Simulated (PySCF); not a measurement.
## Heavy-atom effects in `C(/N=C)=C/Br`, C$_{3}$H$_{4}$BrN

Atoms are numbered as in `[CH2:1]=[N:2]/[CH:3]=[CH:4]\[Br:5]`. Hydrogens are named by the atom that carries them. Ha(C1) is cis to C3; Hb(C1) is trans to C3.

Level of theory for the GIAO shieldings: PBE0/pcJ-1 (dyall-v2z on Br), gas phase, Gaussian nuclear model, structure from PBE0-D3(BJ)/def2-SVP (PySCF 2.14.0).

Isotropic shieldings, non-relativistic:
```csv
atoms,σ (ppm)
Br5,2133
N2,-131.9
C1,24.3
C3,31.4
C4,47.1
Hb(C1),23.98
Ha(C1),23.82
H(C3),24.44
H(C4),25.18
```

Q: How do these values change with scalar relativity and with spin–orbit coupling?

A: 
| atoms | place against the nearest atom past Zn | scalar change | spin change | σ, full (ppm) |
| --- | --- | --- | --- | --- |
| Br5 | itself | -12 | +319 | 2440 |
| N2 | 3 bonds away | -0.2 | +0.4 | -131.7 |
| C1 | 4 bonds away | +0.1 | +1.3 | 25.8 |
| C3 | 2 bonds away | +0.2 | +2.0 | 33.6 |
| C4 | bonded | -1.9 | +15.8 | 61.0 |
| Hb(C1) | 5 bonds away | 0.00 | -0.16 | 23.82 |
| Ha(C1) | 5 bonds away | 0.00 | -0.18 | 23.64 |
| H(C3) | 3 bonds away | -0.01 | -0.21 | 24.22 |
| H(C4) | 2 bonds away | -0.06 | -0.13 | 25.00 |

Scalar change: spin-free X2C less non-relativistic. Spin change: spin–orbit X2C less spin-free X2C; at a heavy nucleus it also holds the spin-dependent field terms, which shield all compounds of the element alike (a few ppm at F already). Among H and C the largest spin change is at C4 (bonded): shielded by 15.8 ppm, so its chemical shift falls against a spin-free estimate.

Q: How much does spin–orbit coupling lower the total energy, and what happens to the HOMO–LUMO gap?

A: With screened-nuclear spin–orbit coupling the energy falls by 2.1 eV, nearly all of it in the cores of the heavy atoms; the gap goes from 5.40 to 5.39 eV.

Run times: 3 timed runs behind this (PBE0/pcJ-1 Br:dyall-v2z NMR shielding; inputs of 9 atoms) needed 29 s to 1.7 min of wall time each, on one thread of Arm Neoverse V1. The hosts were shared with other jobs, which can slow a run.
